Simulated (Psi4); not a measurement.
C$_{5}$H$_{6}$, singlet, geometry from GFN2-xTB.

The Psi4 input:
```
memory 2 GB

molecule {
0 1
C     2.13708071    0.41199551    0.99561250
C     1.28473866    0.20581225    0.18189963
C     0.22856165   -0.05940597   -0.77738870
C    -1.00493156   -0.55185694   -0.07744091
C    -2.18403757    0.03294560   -0.15856264
H     2.89327591    0.60152058    1.69715367
H     0.00992911    0.85361780   -1.33785592
H     0.58189043   -0.82377427   -1.47912033
H    -0.86656450   -1.43893353    0.52673530
H    -2.33966614    0.92118115   -0.74982896
H    -3.04733614   -0.35055457    0.35819707
}

set {
  basis cc-pvdz
  freeze_core true
}

energy('mp4')
print_variables()
```

Q: What does this run give for the MP2 correlation energy, nuclear repulsion energy, total energy?

A: 
```yaml
MP2 correlation energy: -0.6528 Eh
nuclear_repulsion_energy: 141.0285 Eh
total_energy: -193.4812 Eh
```

Q: Roughly what does it cost on one core?

A: about 60 core-seconds (a rough figure).
